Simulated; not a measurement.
A series at Si: from `C=C[Si](F)(F)F`, ligands are replaced one by one, each step taking up HCl and setting free H–F; n counts the steps. PBE0-D4/def2-TZVP geometries. Each molecule was computed in one conformer, which needn't be the lowest.

```json
{"n": "0", "molecule": "`C=C[Si](F)(F)F`", "HOMO energy, ωB97M-V/def2-TZVPP (eV)": "?"}
{"n": "1", "molecule": "`C=C[Si](F)(F)Cl`", "HOMO energy, ωB97M-V/def2-TZVPP (eV)": "-11.02"}
{"n": "2", "molecule": "`C=C[Si](F)(Cl)Cl`", "HOMO energy, ωB97M-V/def2-TZVPP (eV)": "-10.90"}
{"n": "3", "molecule": "`C=C[Si](Cl)(Cl)Cl`", "HOMO energy, ωB97M-V/def2-TZVPP (eV)": "-10.86"}
```

**Question.** By hand: fit a straight line y = ȳ + b (n − n̄) to the 3 given rows and predict n = 0.

**Answer.** n̄ = 2.000, ȳ = -10.927; Σ(n − n̄)(y − ȳ) = 0.160, Σ(n − n̄)² = 2.000, so b = 0.080 eV a step. Prediction: -10.927 + (0.080) × (-2.000) = -11.09 eV.

**Question.** By hand: compare with the computed value, -11.16 eV, and give the steps along the whole series.

**Answer.** The line misses by -0.07 eV (computed minus predicted). Steps: 0.14, 0.12, 0.04 eV.

The steps shrink at each stage, from 0.14 to 0.04 eV, so the series is curved and an end member is harder to predict than an inner one. The highest orbital can change its character along such a series. The miss is 23.3 % of the series' range.

Wall-clock times of runs on species here (9 atoms): PBE0-D4/def2-TZVPP single point (4 runs), 2.7 to 3.9 s each; PBE0-D4/def2-TZVP vibrational analysis (4 runs), 2 to 2.8 min each. They ran on 4 threads of various Arm Neoverse and Intel Xeon processors (where recorded). Some hosts were shared, so the times are rough. The program was a development build.
